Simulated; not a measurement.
Geometry optimisation, DFT LDA, scalar-relativistic, plane waves, PAW.

Input file:

```yaml
crystal:
  lattice:
    - [7.67918, 0.0, 0.0]
    - [0.0, 15.358359, 0.0]
    - [0.0, 0.0, 17.2555]
  atoms:
    - { symbol: H, position: [0.40939201, 0.0, 0.05795254] }
    - { symbol: H, position: [0.09060797, 0.0, 0.05795254] }
    - { symbol: H, position: [0.90939198, 0.0, 0.05795254] }
    - { symbol: H, position: [0.59060795, 0.0, 0.05795254] }
    - { symbol: H, position: [0.40939201, 0.25, 0.05795254] }
    - { symbol: H, position: [0.09060797, 0.25, 0.05795254] }
    - { symbol: H, position: [0.90939198, 0.25, 0.05795254] }
    - { symbol: H, position: [0.59060795, 0.25, 0.05795254] }
    - { symbol: H, position: [0.40939201, 0.50000001, 0.05795254] }
    - { symbol: H, position: [0.09060797, 0.50000001, 0.05795254] }
    - { symbol: H, position: [0.90939198, 0.50000001, 0.05795254] }
    - { symbol: H, position: [0.59060795, 0.50000001, 0.05795254] }
    - { symbol: H, position: [0.40939201, 0.75000001, 0.05795254] }
    - { symbol: H, position: [0.09060797, 0.75000001, 0.05795254] }
    - { symbol: H, position: [0.90939198, 0.75000001, 0.05795254] }
    - { symbol: H, position: [0.59060795, 0.75000001, 0.05795254] }
    - { symbol: Si, position: [0.24999999, 0.0, 0.10811046] }
    - { symbol: Si, position: [0.74999997, 0.0, 0.10811046] }
    - { symbol: Si, position: [0.24999999, 0.25, 0.10811046] }
    - { symbol: Si, position: [0.74999997, 0.25, 0.10811046] }
    - { symbol: Si, position: [0.24999999, 0.50000001, 0.10811046] }
    - { symbol: Si, position: [0.74999997, 0.50000001, 0.10811046] }
    - { symbol: Si, position: [0.24999999, 0.75000001, 0.10811046] }
    - { symbol: Si, position: [0.74999997, 0.75000001, 0.10811046] }
    - { symbol: Si, position: [0.24999999, 0.125, 0.18678103] }
    - { symbol: Si, position: [0.74999997, 0.125, 0.18678103] }
    - { symbol: Si, position: [0.24999999, 0.37500001, 0.18678103] }
    - { symbol: Si, position: [0.74999997, 0.37500001, 0.18678103] }
    - { symbol: Si, position: [0.24999999, 0.62500001, 0.18678103] }
    - { symbol: Si, position: [0.74999997, 0.62500001, 0.18678103] }
    - { symbol: Si, position: [0.24999999, 0.87500002, 0.18678103] }
    - { symbol: Si, position: [0.74999997, 0.87500002, 0.18678103] }
    - { symbol: Si, position: [0.0, 0.125, 0.2654516] }
    - { symbol: Si, position: [0.49999998, 0.125, 0.2654516] }
    - { symbol: Si, position: [0.0, 0.37500001, 0.2654516] }
    - { symbol: Si, position: [0.49999998, 0.37500001, 0.2654516] }
    - { symbol: Si, position: [0.0, 0.62500001, 0.2654516] }
    - { symbol: Si, position: [0.49999998, 0.62500001, 0.2654516] }
    - { symbol: Si, position: [0.0, 0.87500002, 0.2654516] }
    - { symbol: Si, position: [0.49999998, 0.87500002, 0.2654516] }
    - { symbol: Si, position: [0.0, 0.0, 0.34412216] }
    - { symbol: Si, position: [0.49999998, 0.0, 0.34412216] }
    - { symbol: Si, position: [0.0, 0.25, 0.34412216] }
    - { symbol: Si, position: [0.49999998, 0.25, 0.34412216] }
    - { symbol: Si, position: [0.0, 0.50000001, 0.34412216] }
    - { symbol: Si, position: [0.49999998, 0.50000001, 0.34412216] }
    - { symbol: Si, position: [0.0, 0.75000001, 0.34412216] }
    - { symbol: Si, position: [0.49999998, 0.75000001, 0.34412216] }
    - { symbol: Si, position: [0.24999999, 0.04845345, 0.42047463] }
    - { symbol: Si, position: [0.74999997, 0.04845345, 0.42047463] }
    - { symbol: Si, position: [0.24999999, 0.20154656, 0.39961172] }
    - { symbol: Si, position: [0.74999997, 0.20154656, 0.39961172] }
    - { symbol: Si, position: [0.24999999, 0.54845346, 0.42047463] }
    - { symbol: Si, position: [0.74999997, 0.54845346, 0.42047463] }
    - { symbol: Si, position: [0.24999999, 0.70154657, 0.39961172] }
    - { symbol: Si, position: [0.74999997, 0.70154657, 0.39961172] }
    - { symbol: O, position: [0.49999998, 0.54845346, 0.43901944], spin: 1.0 }
    - { symbol: H, position: [0.91666662, 0.59948449, 0.40250934] }
magnetization:
  spin_polarized: true
basis:
  ecutwfc: 420.0
kpoints:
  mp_grid: { grid: [2, 1, 1] }
hamiltonian:
  xc: lda
  pseudopotentials: { kind: paw, paw: { folder: soft_1 } }
scf:
  occupations: { method: gaussian, width: 0.05 }
  lower_state_search: "off"
relax:
  f_tol: 0.03
  max_steps: 60
  adjacent_minimum: "off"
  constraints:
    - { sites: [0, 1, 2, 3, 4, 5, 6, 7, 8, 9, 10, 11, 12, 13, 14, 15, 16, 17, 18, 19, 20, 21, 22, 23] }
```

Run as:

```bash
$ dft run input.yaml --threads 4 --pin off --max-ram 10240MiB --backend cpu --events-out ev --progress --plain --runs-dir out
```

Where does it end, and by what steps?

The run converged. Limits of this set-up: coarse k mesh, thin slab, slab without dipole correction, PAW files made for another functional, a typed lattice constant that wasn't relaxed here. After 30 steps the energy has fallen by 5.353 eV; H58 moved furthest, 2.19 Å. Parted: Si54–O57 (1.95 → 3.04 Å).

| step | energy less start (eV) | largest force component (eV/Å) | accepted |
| --- | --- | --- | --- |
| 0 | 0.0000 | 1.757 | yes |
| 2 | -1.6165 | 1.302 | yes |
| 4 | -2.2377 | 0.865 | yes |
| 6 | -2.7315 | 0.775 | yes |
| 8 | -3.3720 | 0.806 | yes |
| 10 | -3.5600 | 0.146 | yes |
| 12 | -3.6862 | 0.448 | yes |
| 14 | -3.8704 | 0.317 | yes |
| 16 | -4.0073 | 0.327 | yes |
| 18 | -4.0732 | 0.258 | yes |
| 20 | -4.3259 | 0.712 | yes |
| 22 | -4.8202 | 0.618 | yes |
| 24 | -5.1673 | 0.435 | yes |
| 26 | -5.3247 | 0.244 | yes |
| 28 | -5.3478 | 0.101 | yes |
| 30 | -5.3534 | 0.017 | yes |

```xyz
58
Lattice="7.6792 0.0000 0.0000 0.0000 15.3584 0.0000 0.0000 0.0000 17.2555" Properties=species:S:1:pos:R:3
H 3.144 0.000 1.000
H 0.696 0.000 1.000
H 6.983 0.000 1.000
H 4.535 0.000 1.000
H 3.144 3.840 1.000
H 0.696 3.840 1.000
H 6.983 3.840 1.000
H 4.535 3.840 1.000
H 3.144 7.679 1.000
H 0.696 7.679 1.000
H 6.983 7.679 1.000
H 4.535 7.679 1.000
H 3.144 11.519 1.000
H 0.696 11.519 1.000
H 6.983 11.519 1.000
H 4.535 11.519 1.000
Si 1.920 0.000 1.865
Si 5.759 0.000 1.865
Si 1.920 3.840 1.865
Si 5.759 3.840 1.865
Si 1.920 7.679 1.865
Si 5.759 7.679 1.865
Si 1.920 11.519 1.865
Si 5.759 11.519 1.865
Si 1.925 1.925 3.135
Si 5.765 1.924 3.137
Si 1.954 5.752 3.222
Si 5.781 5.754 3.225
Si 1.902 9.602 3.141
Si 5.682 9.597 3.163
Si 1.928 13.448 3.231
Si 5.756 13.431 3.253
Si 0.007 1.879 4.420
Si 3.844 1.863 4.419
Si 0.041 5.741 4.577
Si 3.865 5.732 4.604
Si -0.048 9.657 4.363
Si 3.762 9.593 4.504
Si 0.015 13.466 4.599
Si 3.831 13.440 4.625
Si 0.015 0.079 5.896
Si 3.843 0.068 5.901
Si 0.016 3.775 5.890
Si 3.851 3.755 5.882
Si 0.062 7.785 5.723
Si 4.020 7.691 5.903
Si 0.169 11.485 5.844
Si 3.708 11.458 5.912
Si 1.928 0.501 7.198
Si 5.770 0.500 7.182
Si 1.931 2.657 6.483
Si 5.775 2.657 6.473
Si 1.793 8.884 6.736
Si 5.929 8.448 6.957
Si 1.874 11.081 7.430
Si 5.795 10.718 6.423
O 2.961 7.818 7.210
H 5.866 8.077 8.410
```

Whether the end is a true minimum wasn't checked by a vibrational analysis.

Run time: 13 min on 4 threads of Arm Neoverse V1, with other jobs on the host, peak memory 4.8 GiB.
